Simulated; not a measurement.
Reactions of CH₃F₃SSiZn (`[CH3][Zn][S][Si](F)(F)F`).

Program: an electronic-structure code. Geometries: PBE0-D4/def2-TZVP. ΔE: electronic, gas phase. CCSD(T)/CBS is the MP2 limit (def2-TZVPP, def2-QZVPP) plus CCSD(T) − MP2 in def2-TZVPP, frozen cores. This one scheme is used for every species. Functionals use def2-TZVPP. Open shells (•) are unrestricted, without spin–orbit coupling. Scalar relativity is left out up to krypton. Each species was taken in one conformer, which may not be the lowest.

| reaction | CCSD(T)/CBS(def2) (eV) |
| --- | --- |
| `[CH3][Zn][S][Si](F)(F)F` + H₂ → `[CH3][ZnH]` + `F[Si](F)(F)S` | ? |
| `[CH3][Zn][S][Si](F)(F)F` → `[CH3][Zn][S]`• + `F[Si](F)F`• | 4.60 |
| `[CH3][Zn][S][Si](F)(F)F` + `C#CO` → `C#C[O][Zn][CH3]` + `F[Si](F)(F)S` | 0.43 |
| `[CH3][Zn][S][Si](F)(F)F` + CH₃OH → `C[O][Zn][CH3]` + `F[Si](F)(F)S` | 0.91 |

(1) Fill in the missing values. (Estimate.)

Largest T1 diagnostic: 0.016, for `C#C[O][Zn][CH3]`.

Results:

(1) The program gave: `[CH3][Zn][S][Si](F)(F)F` + H₂ → `[CH3][ZnH]` + `F[Si](F)(F)S`: +1.19 eV.

Wall-clock times of runs on species here: PBE0-D4/def2-TZVP vibrational analysis (10 runs), 0.15 s to 1.7 min each. They ran on 2 to 4 threads of various AMD EPYC and Arm Neoverse processors (where recorded), plus one NVIDIA H100 GPU for 3 of the runs. Some shared hosts and GPUs; development build.
